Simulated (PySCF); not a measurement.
A series of related molecules

Level of theory: TDDFT CAM-B3LYP/aug-cc-pVDZ excited states, vertical, gas phase (PySCF 2.14.0). Geometry: PBE0-D3(BJ)/def2-SVP.

Each molecule in one low-energy conformer. The parent is [C-]#[N+]c1cccn1C.

The calculation is non-relativistic, which matters for the atoms heavier than Zn.

Problem. How does the largest two-photon cross section among the few lowest singlets (linear parallel light, single beam, Lorentzian half width 0.1 eV, states within 0.08 eV summed) change along this series?
- [C-]#[N+]c1cccn1C (base)
- [C-]#[N+]c1ccc(SC)n1C (H replaced by SCH3)
- [C-]#[N+]c1ccc(Br)n1C (H replaced by Br)

Solution. 
```
             molecule  S1 (eV)  f(S1)  largest σ (GM)  at photon λ (nm)
    [C-]#[N+]c1cccn1C     5.37  0.342             5.5               403
[C-]#[N+]c1ccc(SC)n1C     4.79  0.001             9.2               505
[C-]#[N+]c1ccc(Br)n1C     5.13  0.001             5.4               475
```
The largest two-photon cross section among the few lowest singlets (linear parallel light, single beam, Lorentzian half width 0.1 eV, states within 0.08 eV summed) is lowest for [C-]#[N+]c1ccc(Br)n1C and highest for [C-]#[N+]c1ccc(SC)n1C.

Run times: 3 timed runs behind this (inputs of 14 to 18 atoms) took 71 s to 2.1 min of wall time each, on one thread of Arm Neoverse V2 or Intel Xeon 6975P-C. The hosts were shared with other jobs.
